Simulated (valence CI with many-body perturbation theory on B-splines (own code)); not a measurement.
## Forbidden lines of Mc42+

Method: relativistic CI+MBPT: five valence electrons over a frozen Dirac-Fock core [Xe] 4f14, radial functions for each j: 7 s, 7 p, 8 d, 6 f, 4 g, 1 h, with the one-electron correlation potential Σ1, the two-electron term Σ2, the three-electron term Σ3, Breit, model QED; selected CI, second order for the rest (own B-spline code, finite nucleus).

No measured spectrum was set against this ion. As an estimate, large intervals hold to a few tenths of a per cent, small ones and those within an open d or f shell to about a per cent. The list stops below the first excitations out of the core. Only levels of the ground parity were solved; by the run's estimate the other parity begins above the list, which can be wrong where configurations are misplaced. The start configuration was taken from a lighter ion of the sequence.

Lines 51 to 86 of 86 in falling wavelength, among levels below 139.54 eV, chosen from the decays that carry over 1 % of a level's rate. Wavelengths and rates use the calculated energies. Electric multipoles are in the length gauge, E1 and E2 with the static RPA response of the core. Weak lines are less certain than strong ones. Lines between different terms over intervals too small for the method are left out, as are lines whose strength nearly cancels. The highest levels of a list are the least certain.

Levels are named by their leading jj configuration (3d3/2^4 stands for four electrons in 3d with j = 3/2), which in mixed levels can hold well under half, so a name can repeat and another be missing. Letters in brackets count levels of one name in rising energy.

| λ vac (Å) | Upper | Lower | Type | A (s⁻¹) | Branch % |
| --- | --- | --- | --- | --- | --- |
| 252.5 | (5d3/2^2 5d5/2^3) J=9/2 [b] | (5d3/2^3 5d5/2^2) J=11/2 | M1 | 2.24e+05 | 18.2 |
| 251.1 | (5d3/2 5d5/2^4) J=5/2 | (5d3/2^2 5d5/2^3) J=5/2 [a] | M1 | 2.22e+06 | 74.4 |
| 250.8 | (5d3/2^2 5d5/2^3) J=3/2 [c] | (5d3/2^3 5d5/2^2) J=3/2 [b] | M1 | 1.74e+05 | 46.8 |
| 250.5 | (5d3/2^3 5d5/2^2) J=5/2 [b] | (5d3/2^4 5d5/2) J=5/2 | M1 | 1.19e+04 | 57.4 |
| 250.5 | (5d3/2^3 5d5/2^2) J=5/2 [b] | (5d3/2^4 5d5/2) J=5/2 | E2 | 7.52e+03 | 36.2 |
| 248.6 | (5d3/2^2 5d5/2^3) J=7/2 [c] | (5d3/2^3 5d5/2^2) J=5/2 [b] | M1 | 1.13e+05 | 17.5 |
| 247.5 | (5d3/2^2 5d5/2^3) J=9/2 [b] | (5d3/2^3 5d5/2^2) J=7/2 [a] | M1 | 1.86e+05 | 15.2 |
| 245.5 | (5d3/2^2 5d5/2^3) J=5/2 [c] | (5d3/2^3 5d5/2^2) J=3/2 [a] | M1 | 1.92e+05 | 14.2 |
| 245.4 | (5d3/2^2 5d5/2^3) J=3/2 [b] | (5d3/2^3 5d5/2^2) J=3/2 [a] | M1 | 1.15e+05 | 21.9 |
| 244.6 | (5d3/2^2 5d5/2^3) J=7/2 [b] | (5d3/2^3 5d5/2^2) J=7/2 [a] | M1 | 1.41e+04 | 3.5 |
| 243.9 | (5d3/2^3 5d5/2^2) J=7/2 [b] | (5d3/2^4 5d5/2) J=5/2 | M1 | 1.68e+04 | 98.5 |
| 243.2 | (5d3/2^3 5d5/2^2) J=1/2 | (5d3/2^4 5d5/2) J=5/2 | E2 | 5.37e+03 | 86.0 |
| 242.8 | (5d3/2^2 5d5/2^3) J=5/2 [c] | (5d3/2^3 5d5/2^2) J=7/2 [a] | M1 | 4.11e+05 | 30.4 |
| 242.7 | (5d3/2^2 5d5/2^3) J=7/2 [c] | (5d3/2^3 5d5/2^2) J=9/2 | M1 | 2.48e+05 | 38.4 |
| 242.1 | (5d3/2^2 5d5/2^3) J=5/2 [d] | (5d3/2^3 5d5/2^2) J=3/2 [b] | M1 | 2.72e+05 | 48.4 |
| 241.5 | (5d3/2^2 5d5/2^3) J=9/2 [c] | (5d3/2^3 5d5/2^2) J=7/2 [b] | M1 | 2.70e+05 | 77.3 |
| 240.7 | (5d3/2^2 5d5/2^3) J=3/2 [a] | (5d3/2^3 5d5/2^2) J=5/2 [a] | M1 | 4.95e+05 | 25.4 |
| 239.7 | (5d3/2^2 5d5/2^3) J=5/2 [b] | (5d3/2^3 5d5/2^2) J=5/2 [a] | M1 | 1.32e+04 | 1.2 |
| 235.6 | (5d3/2^2 5d5/2^3) J=1/2 [b] | (5d3/2^3 5d5/2^2) J=3/2 [a] | M1 | 3.89e+05 | 41.9 |
| 230.0 | (5d3/2^2 5d5/2^3) J=9/2 [c] | (5d3/2^3 5d5/2^2) J=9/2 | E2 | 5.65e+03 | 1.6 |
| 227.3 | (5d3/2^2 5d5/2^3) J=7/2 [b] | (5d3/2^3 5d5/2^2) J=5/2 [a] | M1 | 4.18e+03 | 1.0 |
| 225.7 | (5d3/2^2 5d5/2^3) J=3/2 [b] | (5d3/2^3 5d5/2^2) J=5/2 [a] | M1 | 1.74e+04 | 3.3 |
| 223.6 | (5d3/2^2 5d5/2^3) J=9/2 [c] | (5d3/2^3 5d5/2^2) J=11/2 | M1 | 5.22e+04 | 15.0 |
| 223.3 | (5d3/2^2 5d5/2^3) J=3/2 [c] | (5d3/2^3 5d5/2^2) J=1/2 | M1 | 1.19e+05 | 32.1 |
| 222.7 | (5d3/2^2 5d5/2^3) J=3/2 [c] | (5d3/2^3 5d5/2^2) J=7/2 [b] | E2 | 6.07e+03 | 1.6 |
| 219.7 | (5d3/2^2 5d5/2^3) J=9/2 [c] | (5d3/2^3 5d5/2^2) J=7/2 [a] | M1 | 1.68e+04 | 4.8 |
| 217.5 | (5d3/2^2 5d5/2^3) J=3/2 [c] | (5d3/2^3 5d5/2^2) J=5/2 [b] | M1 | 5.38e+04 | 14.4 |
| 217.2 | (5d3/2^3 5d5/2^2) J=3/2 [b] | (5d3/2^4 5d5/2) J=5/2 | M1 | 6.32e+04 | 89.9 |
| 217.2 | (5d3/2^3 5d5/2^2) J=3/2 [b] | (5d3/2^4 5d5/2) J=5/2 | E2 | 5.14e+03 | 7.3 |
| 215.9 | (5d3/2^2 5d5/2^3) J=5/2 [d] | (5d3/2^3 5d5/2^2) J=7/2 [b] | M1 | 4.52e+04 | 8.1 |
| 215.8 | (5d3/2^2 5d5/2^3) J=7/2 [c] | (5d3/2^3 5d5/2^2) J=5/2 [a] | M1 | 7.74e+03 | 1.2 |
| 210.9 | (5d3/2^2 5d5/2^3) J=5/2 [d] | (5d3/2^3 5d5/2^2) J=5/2 [b] | M1 | 5.86e+03 | 1.0 |
| 200.1 | (5d3/2^2 5d5/2^3) J=5/2 [d] | (5d3/2^3 5d5/2^2) J=3/2 [a] | M1 | 6.95e+04 | 12.4 |
| 198.3 | (5d3/2^2 5d5/2^3) J=5/2 [d] | (5d3/2^3 5d5/2^2) J=7/2 [a] | M1 | 8.05e+04 | 14.3 |
| 186.8 | (5d3/2^2 5d5/2^3) J=5/2 [d] | (5d3/2^3 5d5/2^2) J=5/2 [a] | M1 | 6.53e+04 | 11.6 |
| 116.4 | (5d3/2^2 5d5/2^3) J=3/2 [c] | (5d3/2^4 5d5/2) J=5/2 | E2 | 5.80e+03 | 1.6 |

The calculation behind this needed 4.8 min of wall time on one thread of AMD EPYC 7B13 (Zen 3). The host was shared, so the time is rough.
